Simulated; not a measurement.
Two isomers of C2H10N2Si: A = `CN(C)N[SiH3]`, B = `CC(N)[SiH2]N`.

Gas-phase electronic energies from the program, PBE0-D4/def2-TZVP geometries. CCSD(T)/CBS is the MP2 limit (def2-TZVPP, def2-QZVPP) plus CCSD(T) − MP2 in def2-TZVPP, frozen cores. DFT in def2-TZVPP. B3LYP here is the variant with VWN-RPA as its local correlation; programs differ in this. Each species was taken in one conformer, which may not be the lowest.

A:

```xyz
15

C    -1.347   -0.818    0.316
N    -0.832    0.475   -0.075
C    -0.590    0.559   -1.498
N     0.309    0.840    0.663
Si    1.767   -0.061    0.869
H    -1.553   -0.820    1.387
H    -2.279   -1.011   -0.219
H    -0.653   -1.649    0.095
H    -1.524    0.367   -2.031
H    -0.246    1.563   -1.746
H     0.162   -0.165   -1.855
H     0.122    1.624    1.266
H     2.646    0.836    1.663
H     1.613   -1.352    1.600
H     2.405   -0.388   -0.435
```

B:

Z-matrix (Å, degrees):
```
C
C 1 1.518
H 1 1.093 2 111.4
H 1 1.093 2 110.8 3 120.7
H 1 1.096 2 111.0 3 -119.6
N 2 1.464 1 109.9 3 -178.2
Si 2 1.887 1 111.4 3 -61.3
H 2 1.103 1 108.2 3 58.2
H 6 1.014 2 110.8 1 -55.1
H 6 1.013 2 110.1 1 -173.7
N 7 1.726 2 109.8 1 -162.0
H 7 1.491 2 110.8 1 80.5
H 7 1.493 2 107.4 1 -38.6
H 11 1.006 7 119.1 2 -136.3
H 11 1.008 7 119.4 2 82.7
```

Problem. Which is lower in electronic energy at CCSD(T)/CBS, and by how much? (Best estimate.)

Solution. Computed: B, by 43.7 kcal/mol.

Problem. Give E(B) − E(A) in kcal/mol with CCSD(T)/def2-TZVPP, HF/def2-TZVPP, ωB97M-V, r2SCAN-D4, B2PLYP, PBE-D4, B3LYP. (An estimate is asked.)

Solution. The calculation gave: CCSD(T)/def2-TZVPP -42.6, HF/def2-TZVPP -41.1, ωB97M-V -42.6, r2SCAN-D4 -42.2, B2PLYP -42.1, PBE-D4 -40.3, B3LYP -40.6. None reverses the order clearly.

Largest T1 diagnostic: 0.010.

In def2-TZVPP, CCSD(T) changes the Hartree–Fock value by −1.5 kcal/mol (the triples alone add +0.2 kcal/mol) and MP2 changes it by −3.6 kcal/mol. From PBE to PBE0 (25 % exact exchange), in def2-TZVPP and without D4, E(B) − E(A) moves by −1.2 kcal/mol.

Wall times of runs on species here (15 atoms): PBE-D4/def2-TZVPP single point (2 runs), 2.8 s each; r2SCAN-D4/def2-TZVPP single point (2 runs), 5.5 s each; B97M-V/def2-TZVPP single point, 11 s; MP2/def2-QZVPP single point (2 runs), 31 s each; PBE0-D4/def2-TZVP relaxation (2 runs), 35 to 36 s each; CCSD(T)/def2-TZVPP single point (2 runs), 12 to 13 min each. They ran on 4 threads of Arm Neoverse V2. The hosts were shared, so the times are rough. The program was a development build.
